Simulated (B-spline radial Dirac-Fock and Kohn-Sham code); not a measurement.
## Characteristic X-ray lines: Pa⁶³⁺

System: Pa⁶³⁺, configuration [Ar] 3d10.

Input file task.json (cfg lists n, l and occupation; rrms is the nuclear radius in fm):

```json
{"items": [{
  "Z": 91,
  "q": 63,
  "cfg": [[1, 0, 2], [2, 0, 2], [2, 1, 6], [3, 0, 2], [3, 1, 6], [3, 2, 10]],
  "A": 231,
  "rrms": 5.6995,
  "do": ["binding"]
}]}
```

Launch: `python xray_run.py task.json out`

Method: Dirac-Fock energy differences between relaxed states, corrected for Breit and QED terms. Computed with a radial atomic solver. A line energy is the difference of two single-hole energies; the list is a selection of electric-dipole transitions between resolved j subshells. Correlation energy is missing from these numbers.

```
 line  energy (eV)  wavelength (Å)
 K-M3     108800.7         0.11396
 K-M2     107921.6         0.11488
 K-L3      95978.4         0.12918
 K-L2      92372.1         0.13422
L1-M3      17204.8         0.72064
L2-M4      16939.5         0.73192
L1-M2      16325.7         0.75944
L2-M1      15211.3         0.81508
L3-M5      13513.4         0.91749
L3-M4      13333.2         0.92989
L3-M1      11605.0          1.0684
```
